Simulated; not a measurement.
Reactions of C2H7ClO2SSi, SMILES `CO[Si](S)(Cl)OC`.

Gas-phase electronic energies from the program, PBE0-D4/def2-TZVP geometries. CCSD(T)/CBS is the MP2 limit (def2-TZVPP, def2-QZVPP) plus CCSD(T) − MP2 in def2-TZVPP, frozen cores. Elements past krypton have def2 core potentials. For Br, Ge, In outer-core shells are correlated without core-valence functions, which leaves a few kJ/mol of doubt a bond. Scalar relativity is left out up to krypton. Each species was taken in one conformer, which may not be the lowest.

| reaction | MP2/CBS(def2) (eV) | CCSD(T)/CBS(def2) (eV) |
| --- | --- | --- |
| `CO[Si](S)(Cl)OC` + `SCBCl` → `CO[Si](S)(Cl)Cl` + `COBCS` | -0.43 | -0.41 |
| `CO[Si](S)(Cl)OC` + `CC(O)F` → `CO[SiH](S)Cl` + `COC(C)(O)F` | 1.49 | 1.43 |
| `CO[Si](S)(Cl)OC` + `F[SiH]([SiH3])S` → `CO[Si](F)(S)Cl` + `CO[SiH]([SiH3])S` | 0.01 | 0.01 |
| `CO[Si](S)(Cl)OC` + `[OH][InH][Br]` → `CO[SiH](S)Cl` + `C[O][In]([OH])[Br]` | 1.04 | 1.04 |
| `CO[Si](S)(Cl)OC` + `CC[N](C)[Ge]([CH3])([F])[O]C` → `CCN(C)[Si](Cl)(OC)OC` + `C[O][Ge]([CH3])([F])[SH]` | -0.47 | -0.48 |

Largest T1 diagnostic: 0.015, for `C[O][In]([OH])[Br]`.

Wall times of runs on species here: PBE0-D4/def2-TZVP vibrational analysis (6 runs), 70 s to 10 min each. They ran on 2 to 4 threads of various AMD EPYC and Intel Xeon processors (where recorded), plus one NVIDIA H100 GPU for one of the runs. Some shared hosts and GPUs; development build.
